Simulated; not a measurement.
```yaml
crystal:
  periodic: [false, false, false]
  atoms:
    - {symbol: Ge, position_ang: [-0.014942, 0.017970, -1.079293]}
    - {symbol: N, position_ang: [-0.145307, 0.211488, 0.725378]}
    - {symbol: C, position_ang: [0.002634, 0.002342, 1.899638]}
    - {symbol: O, position_ang: [0.117553, -0.159227, 3.058433]}
    - {symbol: H, position_ang: [1.471883, -0.015735, -1.448602]}
    - {symbol: H, position_ang: [-0.715156, 1.231414, -1.690414]}
    - {symbol: H, position_ang: [-0.716653, -1.288252, -1.465141]}
basis:
  gaussian: {orbitals: cc-pVTZ, final_grid: {core_spheres: 8, valence_spheres: 7, degree: 23}}
total_charge: 1
magnetization: {spin_polarized: true, initial_magnetization: 1}
hamiltonian: {xc: {name: HF}}
correlation: {method: mp2, frozen_orbitals: {Ge: 9}}
output: {forces: true}
```

```sh
$ dft run in.yaml --threads 4 --pin off --events-out ev --progress --plain --max-ram 3916MiB
```

Shortened log:

```
Functional definition: HF
Error: "frozen_orbitals" has no count for N
```

Problem. What is wrong with this run?

Solution. Frozen orbitals are typed for one element alone, and the program wants a count for each (the count typed has to fit that element's core, too). The input was rejected before any iteration.

Time and hardware: the run behind this (7 atoms in its input) lasted 0.05 s of wall time on 4 threads of Intel Xeon Platinum 8581C. The host was shared with other jobs. The program was a development build.
